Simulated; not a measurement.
Reactions of `O[SiH2]S[SiH3]`.

Program: an electronic-structure code. Geometries: PBE0-D4/def2-TZVP. ΔE: electronic, gas phase. CCSD(T)/CBS adds triple-zeta CCSD(T) − MP2 to the extrapolated MP2 energy (def2 sets, frozen cores). This one scheme is used for every species, atoms too. No spin–orbit coupling; open shells (•) take unrestricted orbitals. Spin–orbit coupling would lower the free atoms: a little for F. One conformer a species, not always the lowest. Close contacts that the SMILES don't draw, and that count in the energies: H···Al 1.98 Å in `[CH3][AlH][SiH2]S[SiH3]`.

Question: Order these by ΔE at CCSD(T)/CBS, lowest first. (Best estimate.)
A. `O[SiH2]S[SiH3]` + `[CH3][AlH][SiH2]F` → `[CH3][AlH][SiH2]S[SiH3]` + `O[SiH2]F`
B. `O[SiH2]S[SiH3]` + `O[Si](O)(O)O` → `O[SiH2]O[Si](O)(O)O` + `[SiH3]S`
C. `O[SiH2]S[SiH3]` + CH₃OH → `CO[SiH2]S[SiH3]` + H₂O
D. `O[SiH2]S[SiH3]` + `BCBS` → `BC[SiH2]S[SiH3]` + `OBS`
E. `O[SiH2]S[SiH3]` + F• → `O[SiH2]S[SiH2]`• + H–F
F. `O[SiH2]S[SiH3]` → `O[SiH2][S]`• + `[SiH3]`•
G. `O[SiH2]S[SiH3]` → `O[SiH2]S` + `[SiH2]`
H. `O[SiH2]S[SiH3]` → `O[SiH]([SiH3])S`

Answer: E (-194.7 kJ/mol), B (-57.3 kJ/mol), A (-45.8 kJ/mol), D (-18.3 kJ/mol), C (-5.6 kJ/mol), H (+68.6 kJ/mol), G (+297.9 kJ/mol), F (+386.0 kJ/mol).

Largest T1 diagnostic: 0.015, for `O[SiH2]S[SiH2]`•.

Wall-clock times of runs on species here: PBE0-D4/def2-TZVP vibrational analysis (17 runs), 0.8 s to 5.5 min each. They ran on 2 to 4 threads of various AMD EPYC, Arm Neoverse and Intel Xeon processors (where recorded). Some shared hosts; development build.
